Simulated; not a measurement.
Species: Li+. Configuration: [He] (the NIST ground configuration).

Calculated with a radial shooting solver on a logarithmic mesh with Libxc functionals: Dirac Kohn-Sham, PBE, spin-unpolarised, spherical densities, point nucleus.

Energy parts (eV):
| part | energy |
|---|---|
| total | -197.488 |
| kinetic | 196.402 |
| electron-nucleus | -437.912 |
| Hartree | 89.230 |
| exchange-correlation | -45.208 |

Orbitals (lengths in bohr, moments of r in powers of bohr; r(max) is where P^2 peaks; r(90%) holds 90 % of the orbital's charge):
orbital  occ.  eigenvalue (eV)  r(max)     <r>  r(90%)   <r^4>  small-component weight
1s1/2       2         -60.4144  0.3604  0.5789    1.05  0.5796                9.61e-05

The highest occupied level is 1s1/2 at -60.414 eV. The density falls to 0.001 e/bohr^3 at r = 1.86 bohr.

Time and hardware: the calculation behind this took 0.04 s of wall time on one thread (processor not recorded).
